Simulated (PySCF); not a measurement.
PySCF input (TPSS/def2-TZVPD):

```python
from pyscf import gto, scf, dft

mol = gto.M(
    atom='''
    N    -0.00000000   -0.00000000   -1.22416834
    C     0.00000000    0.00000000    0.00000000
    N     0.00000000    0.00000000    1.22416834
    ''',
    basis='def2-tzvpd',
    charge=0,
    spin=2,
    symmetry='D2h',
    verbose=4,
)

mf = dft.UKS(mol, xc='tpss').density_fit(auxbasis='def2-universal-jkfit')
mf.grids.level = 3
mf.conv_tol = 1e-9
mf.max_cycle = 100
mf.max_memory = 1500
mf.kernel()
if not mf.converged:
    mf = mf.newton()
    mf.kernel(mf.make_rdm1())
mf.analyze()
```

Output:

```
PySCF version 2.14.0

[INPUT] verbose = 4
[INPUT] num. atoms = 3
[INPUT] num. electrons = 20
[INPUT] charge = 0
[INPUT] spin (= nelec alpha-beta = 2S) = 2
[INPUT] symmetry D2h subgroup None
[INPUT] Mole.unit = angstrom
[INPUT] Symbol           X                Y                Z      unit          X                Y                Z       unit  Magmom
[INPUT]  1 N      0.000000000000   0.000000000000  -1.224168340000 AA    0.000000000000   0.000000000000  -2.313342892963 Bohr   0.0
[INPUT]  2 C      0.000000000000   0.000000000000   0.000000000000 AA    0.000000000000   0.000000000000   0.000000000000 Bohr   0.0
[INPUT]  3 N      0.000000000000   0.000000000000   1.224168340000 AA    0.000000000000   0.000000000000   2.313342892963 Bohr   0.0

nuclear repulsion = 46.9018234737389
point group symmetry = Dooh, use subgroup D2h
symmetry origin: [0. 0. 0.]
symmetry axis x: [1. 0. 0.]
symmetry axis y: [0. 1. 0.]
symmetry axis z: [0. 0. 1.]
num. orbitals of irrep Ag = 29
num. orbitals of irrep B1g = 7
num. orbitals of irrep B2g = 11
num. orbitals of irrep B3g = 11
num. orbitals of irrep Au = 5
num. orbitals of irrep B1u = 22
num. orbitals of irrep B2u = 13
num. orbitals of irrep B3u = 13
number of shells = 39
number of NR pGTOs = 156
number of NR cGTOs = 111
basis = def2-tzvpd
ecp = {}

******** <class 'pyscf.df.df_jk.DFSymAdaptedUKS'> ********
method = DFSymAdaptedUKS
initial guess = minao
damping factor = 0
level_shift factor = 0
DIIS = <class 'pyscf.scf.diis.CDIIS'>
diis_start_cycle = 1
diis_space = 8
diis_damp = 0
SCF conv_tol = 1e-09
SCF conv_tol_grad = None
SCF max_cycles = 100
direct_scf = False
number electrons alpha = 11  beta = 9
XC library pyscf.dft.libxc version 7.1.2
    S. Lehtola, C. Steigemann, M. J. T. Oliveira, and M. A. L. Marques,  SoftwareX 7, 1–5 (2018)
XC functionals = tpss
    J. Tao, J. P. Perdew, V. N. Staroverov, and G. E. Scuseria,  Phys. Rev. Lett. 91, 146401 (2003)
    J. P. Perdew, J. Tao, V. N. Staroverov, and G. E. Scuseria,  J. Chem. Phys. 120, 6898 (2004)
    J. Tao, J. P. Perdew, V. N. Staroverov, and G. E. Scuseria,  Phys. Rev. Lett. 91, 146401 (2003)
    J. P. Perdew, J. Tao, V. N. Staroverov, and G. E. Scuseria,  J. Chem. Phys. 120, 6898 (2004)
radial grids:
    Treutler-Ahlrichs [JCP 102, 346 (1995); DOI:10.1063/1.469408] (M4) radial grids

becke partition: Becke, JCP 88, 2547 (1988); DOI:10.1063/1.454033
pruning grids: <function nwchem_prune>
[...]
beta  HOMO (B1u) = -0.367636990621868  LUMO (B3g) = -0.215103564413445
  HOMO = -0.308704051827  LUMO = -0.215103564413  gap/eV = 2.54700
Extra cycle  E= -147.57674639858  delta_E= 2.73e-12  |g|= 3.03e-06  |ddm|= 3.34e-06
converged SCF energy = -147.57674639858  <S^2> = 2.0436863  2S+1 = 3.0289842
**** SCF Summaries ****
Total Energy =                        -147.576746398580354
Nuclear Repulsion Energy =              46.901823473738915
One-electron Energy =                 -291.440376656817989
Two-electron Energy =                   96.961806784498705
Two-electron Coulomb Energy =          116.099047500357088
DFT Exchange-Correlation Energy =      -19.137240715858383
HOMO-LUMO gap [eV] =                     2.546998994680462
Wave-function symmetry = B1g
alpha occupancy for each irrep:     Ag  B1g  B2g  B3g   Au  B1u  B2u  B3u
                                     4    0    1    1    0    3    1    1
beta  occupancy for each irrep:     Ag  B1g  B2g  B3g   Au  B1u  B2u  B3u
                                     4    0    0    0    0    3    1    1
**** MO energy ****
alpha MO #1 (Ag #1), energy= -14.2068796318195 occ= 1
alpha MO #2 (B1u #1), energy= -14.2068724943686 occ= 1
alpha MO #3 (Ag #2), energy= -10.0875596340019 occ= 1
alpha MO #4 (Ag #3), energy= -0.945570072230787 occ= 1
alpha MO #5 (B1u #2), energy= -0.882429905882177 occ= 1
alpha MO #6 (Ag #4), energy= -0.437347489563926 occ= 1
alpha MO #7 (B2u #1), energy= -0.431658070311017 occ= 1
alpha MO #8 (B3u #1), energy= -0.431658070311016 occ= 1
alpha MO #9 (B1u #3), energy= -0.392677118308988 occ= 1
alpha MO #10 (B2g #1), energy= -0.30870405182737 occ= 1
alpha MO #11 (B3g #1), energy= -0.30870405182737 occ= 1
alpha MO #12 (Ag #5), energy= -0.00850507533492362 occ= 0
alpha MO #13 (B2u #2), energy= 0.00257152386453474 occ= 0
alpha MO #14 (B3u #2), energy= 0.00257152386453557 occ= 0
alpha MO #15 (B1u #4), energy= 0.0725905515828273 occ= 0
alpha MO #16 (Ag #6), energy= 0.115408803600971 occ= 0
alpha MO #17 (B2u #3), energy= 0.124809427131384 occ= 0
alpha MO #18 (B3u #3), energy= 0.124809427131379 occ= 0
alpha MO #19 (Ag #7), energy= 0.148030315913845 occ= 0
alpha MO #20 (B1g #1), energy= 0.163817317339882 occ= 0
alpha MO #21 (Ag #8), energy= 0.163817865547373 occ= 0
alpha MO #22 (B2g #2), energy= 0.174729907170854 occ= 0
alpha MO #23 (B3g #2), energy= 0.174729907170845 occ= 0
alpha MO #24 (B1u #5), energy= 0.244032129444388 occ= 0
alpha MO #25 (Ag #9), energy= 0.282698571818102 occ= 0
alpha MO #26 (B1u #6), energy= 0.327148704696086 occ= 0
alpha MO #27 (Au #1), energy= 0.32714875675118 occ= 0
alpha MO #28 (B2u #4), energy= 0.380803362471123 occ= 0
alpha MO #29 (B3u #4), energy= 0.380803362471121 occ= 0
alpha MO #30 (Ag #10), energy= 0.386835013729748 occ= 0
alpha MO #31 (B2g #3), energy= 0.440920887963243 occ= 0
alpha MO #32 (B3g #3), energy= 0.440920887963242 occ= 0
alpha MO #33 (B1u #7), energy= 0.447588050027139 occ= 0
alpha MO #34 (B1g #2), energy= 0.456679485500199 occ= 0
alpha MO #35 (Ag #11), energy= 0.456680589534237 occ= 0
alpha MO #36 (Ag #12), energy= 0.536902770819019 occ= 0
alpha MO #37 (B2u #5), energy= 0.617291158052125 occ= 0
alpha MO #38 (B3u #5), energy= 0.617291158052107 occ= 0
alpha MO #39 (B1u #8), energy= 0.617396345441446 occ= 0
alpha MO #40 (Ag #13), energy= 0.650198845994097 occ= 0
alpha MO #41 (B2g #4), energy= 0.65567786268824 occ= 0
alpha MO #42 (B3g #4), energy= 0.655677862688208 occ= 0
alpha MO #43 (B1u #9), energy= 0.728356613948907 occ= 0
alpha MO #44 (Ag #14), energy= 0.760010267261062 occ= 0
alpha MO #45 (B1g #3), energy= 0.760010359419884 occ= 0
alpha MO #46 (B1u #10), energy= 0.881923823000889 occ= 0
alpha MO #47 (Ag #15), energy= 0.932381849529811 occ= 0
alpha MO #48 (B2g #5), energy= 0.986997655554295 occ= 0
alpha MO #49 (B3g #5), energy= 0.986997655554289 occ= 0
alpha MO #50 (B1u #11), energy= 1.16664542730365 occ= 0
alpha MO #51 (Au #2), energy= 1.16664589144737 occ= 0
alpha MO #52 (Ag #16), energy= 1.36832501241781 occ= 0
alpha MO #53 (B1g #4), energy= 1.36832514533476 occ= 0
alpha MO #54 (B2u #6), energy= 1.42504736869571 occ= 0
alpha MO #55 (B3u #6), energy= 1.42504736869571 occ= 0
alpha MO #56 (B2u #7), energy= 1.52077977011253 occ= 0
alpha MO #57 (B3u #7), energy= 1.52077977011256 occ= 0
alpha MO #58 (B1u #12), energy= 1.54240148534633 occ= 0
alpha MO #59 (Ag #17), energy= 1.55371382915845 occ= 0
alpha MO #60 (Ag #18), energy= 1.70527818032257 occ= 0
alpha MO #61 (B2g #6), energy= 1.85766057698943 occ= 0
alpha MO #62 (B3g #6), energy= 1.85766057698939 occ= 0
alpha MO #63 (B1u #13), energy= 1.86683203969099 occ= 0
alpha MO #64 (B2u #8), energy= 2.21837751622686 occ= 0
alpha MO #65 (B3u #8), energy= 2.21837751622684 occ= 0
alpha MO #66 (Ag #19), energy= 2.2445986380258 occ= 0
alpha MO #67 (B1u #14), energy= 2.29252575069981 occ= 0
alpha MO #68 (Ag #20), energy= 2.49454510002822 occ= 0
alpha MO #69 (B2u #9), energy= 2.56416712352657 occ= 0
alpha MO #70 (B3u #9), energy= 2.56416712352657 occ= 0
alpha MO #71 (B2g #7), energy= 2.58300420322876 occ= 0
alpha MO #72 (B3g #7), energy= 2.58300420322874 occ= 0
alpha MO #73 (B1u #15), energy= 2.70762055330335 occ= 0
alpha MO #74 (Au #3), energy= 2.70762146255692 occ= 0
alpha MO #75 (B2g #8), energy= 2.87702415727303 occ= 0
alpha MO #76 (B3g #8), energy= 2.87702415727302 occ= 0
alpha MO #77 (B1g #5), energy= 2.96447385719606 occ= 0
alpha MO #78 (Ag #21), energy= 2.96448060440057 occ= 0
alpha MO #79 (B1u #16), energy= 3.26004224992705 occ= 0
alpha MO #80 (B2u #10), energy= 3.26747856433018 occ= 0
alpha MO #81 (B3u #10), energy= 3.26747856433019 occ= 0
alpha MO #82 (Ag #22), energy= 3.29517523944678 occ= 0
alpha MO #83 (B2g #9), energy= 3.78839599736792 occ= 0
alpha MO #84 (B3g #9), energy= 3.78839599736792 occ= 0
alpha MO #85 (B2u #11), energy= 3.88211801868982 occ= 0
alpha MO #86 (B3u #11), energy= 3.88211801868982 occ= 0
alpha MO #87 (B1g #6), energy= 4.00780928163534 occ= 0
alpha MO #88 (Ag #23), energy= 4.00781179246886 occ= 0
alpha MO #89 (Ag #24), energy= 4.22519866960335 occ= 0
alpha MO #90 (B1u #17), energy= 4.25930427727493 occ= 0
alpha MO #91 (Au #4), energy= 4.45431253335709 occ= 0
alpha MO #92 (B1u #18), energy= 4.45432833145448 occ= 0
alpha MO #93 (B1g #7), energy= 4.5892993598577 occ= 0
alpha MO #94 (Ag #25), energy= 4.58930368264591 occ= 0
alpha MO #95 (B2u #12), energy= 4.68976210178796 occ= 0
alpha MO #96 (B3u #12), energy= 4.68976210178797 occ= 0
alpha MO #97 (B2g #10), energy= 4.75524569535343 occ= 0
alpha MO #98 (B3g #10), energy= 4.75524569535342 occ= 0
alpha MO #99 (B1u #19), energy= 4.77416171211597 occ= 0
alpha MO #100 (Au #5), energy= 4.77417086819456 occ= 0
alpha MO #101 (B1u #20), energy= 4.7792525304286 occ= 0
alpha MO #102 (Ag #26), energy= 5.22776733861777 occ= 0
[...]
```
